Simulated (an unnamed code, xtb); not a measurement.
One start, two levels: [Al(OH)3]+, ligands placed rigidly round Al1: trigonal planar.

```xyz
7

Al     0.0259     0.0421     0.0457
O     -0.0618     1.2644    -1.0762
H      0.3454     1.4113    -1.9185
O     -1.2942    -0.3206     0.9819
H     -2.1272     0.0876     1.1779
O      1.4328    -0.8150     0.2294
H      1.6792    -1.6697     0.5596
```
Charge +1, spin multiplicity 2.

With GFN2-xTB in xtb the first stationary point (minimum) lies 55.3 kJ/mol below the start; the intended bonds are there, in a shape that is trigonal planar; point group D3h.

Task: What does PBE0/def2-TZVP, unrestricted in the unnamed code give from the same start?

Result: The same connectivity: the first stationary point (minimum) lies 48.9 kJ/mol below the start; the intended bonds are there, in a shape that is planar with angles of 85°, 133° and 142°; point group C1.
Bonds (Å): Al1–O2 1.724, Al1–O4 1.729, Al1–O6 1.615, O2–H3 0.968, O4–H5 0.969, O6–H7 0.954; angles (°): O2–Al1–O4 85.0, O2–Al1–O6 142.1, O4–Al1–O6 132.9, Al1–O2–H3 132.1, Al1–O4–H5 131.0, Al1–O6–H7 146.7. GFN2-xTB: This xTB method has no spin polarisation; the multiplicity only sets the occupations.
PBE0: <S²> = 0.76. Bonds are judged by distance (1.2 times the sum of covalent radii, 1.32 for bridging hydrogen, 1.5 where pieces are held stiffly; atoms across a flat four-ring of two O, N, S or halogen bridges, and doubly bridged s-block atoms, are not joined).
